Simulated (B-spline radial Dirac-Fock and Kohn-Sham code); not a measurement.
## Compton profile of Np²⁰⁺

System: Np²⁰⁺, [Xe] 4f14 5d5.

Model: the impulse approximation on relativistic Hartree-Fock (Dirac-Fock) wave functions, averaged over the configuration. Program: a radial B-spline solver. pz is in atomic units of momentum; subshell profiles are per electron, for a selection of subshells; open shells are spread over both j values by their weights.

| pz | J total | J 3p1/2 | J 4s1/2 | J 4d3/2 | J 5d5/2 |
| --- | --- | --- | --- | --- | --- |
| 0 | 4.593 | 0.0334 | 0.113 | 0.0576 | 0.125 |
| 0.3 | 4.581 | 0.0334 | 0.112 | 0.0576 | 0.125 |
| 0.4 | 4.572 | 0.0334 | 0.112 | 0.0576 | 0.125 |
| 0.5 | 4.559 | 0.0334 | 0.111 | 0.0576 | 0.125 |
| 0.6 | 4.544 | 0.0334 | 0.110 | 0.0576 | 0.125 |
| 0.8 | 4.505 | 0.0334 | 0.108 | 0.0576 | 0.125 |
| 1 | 4.453 | 0.0334 | 0.105 | 0.0576 | 0.125 |
| 1.2 | 4.387 | 0.0334 | 0.102 | 0.0576 | 0.125 |
| 1.4 | 4.308 | 0.0334 | 0.0985 | 0.0575 | 0.124 |
| 1.6 | 4.216 | 0.0334 | 0.0945 | 0.0575 | 0.122 |
| 1.8 | 4.111 | 0.0334 | 0.0902 | 0.0575 | 0.120 |
| 2 | 3.995 | 0.0334 | 0.0856 | 0.0575 | 0.117 |
| 2.5 | 3.668 | 0.0333 | 0.0735 | 0.0573 | 0.104 |
| 3 | 3.325 | 0.0333 | 0.0611 | 0.0568 | 0.0847 |
| 4 | 2.734 | 0.0330 | 0.0392 | 0.0546 | 0.0429 |
| 5 | 2.336 | 0.0324 | 0.0239 | 0.0499 | 0.0170 |
| 7 | 1.773 | 0.0301 | 0.0126 | 0.0346 | 0.00728 |
| 10 | 1.093 | 0.0241 | 0.0115 | 0.0128 | 0.00475 |
| 15 | 0.5447 | 0.0120 | 0.00392 | 0.00254 | 0.000700 |
| 20 | 0.3125 | 0.00441 | 0.00126 | 0.00225 | 0.000520 |
| 30 | 0.1262 | 0.00124 | 0.000883 | 0.00103 | 0.000242 |
| 40 | 0.06098 | 0.00116 | 0.000251 | 0.000296 | 6.52e-05 |
| 60 | 0.02013 | 0.000529 | 3.71e-05 | 2.64e-05 | 5.01e-06 |
| 100 | 0.004795 | 7.41e-05 | 2.40e-05 | < 1e-6 | < 1e-6 |

J(0) = 4.593. The 5p3/2 subshell gives the largest part, 13 %.

Mean momentum ⟨p⟩ by subshell (a.u.): 1s1/2 114, 2s1/2 40.4, 2p1/2 52.3, 2p3/2 41.9, 3s1/2 20.0, 3p1/2 23.8, 3p3/2 20.6, 3d3/2 24.8, 3d5/2 23.9, 4s1/2 10.7, 4p1/2 12.1, 4p3/2 10.8, 4d3/2 12.1, 4d5/2 11.8, 4f5/2 12.9, 4f7/2 12.7, 5s1/2 5.65, 5p1/2 6.13, 5p3/2 5.62, 5d3/2 5.98, 5d5/2 5.83.

Values without a named source are computed, but for edge energies of neutral atoms, which are taken from tables.
